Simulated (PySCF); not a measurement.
Chain-length series, n-germane fluoro/fluoro (end groups after the name). Isolated molecules, 0 K electronic values unless said otherwise. One relaxed conformer stands for each flexible species; it need not be the lowest. Strings in code marks are SMILES.

The four lowest singlet excitations (Tamm–Dancoff). Method: PBE-D3(BJ)/def2-TZVP // PBE-D3(BJ)/def2-SVP (PySCF). Excitations are Tamm–Dancoff values on a coarser integration grid. The basis has no diffuse functions, so Rydberg states are missing or too high.

```tsv
state	energy (eV)	wavelength (nm)	oscillator strength
S1	4.25	292	2.261
S2	4.58	271	0.000
S3	5.02	247	0.007
S4	5.04	246	0.121
```

Question: Identify which member gives these states.
A. `[F][GeH2][GeH2][GeH2][F]` (F–Ge–Ge–Ge torsion 178°, Ge–Ge–Ge–F torsion 178°)
B. `[F][GeH2][GeH2][F]` (F–Ge–Ge–F torsion 177°)
C. `[F][GeH2][GeH2][GeH2][GeH2][GeH2][GeH2][GeH2][GeH2][GeH2][F]`
D. `[F][GeH2][GeH2][GeH2][GeH2][GeH2][F]`

Answer: C, `[F][GeH2][GeH2][GeH2][GeH2][GeH2][GeH2][GeH2][GeH2][GeH2][F]`
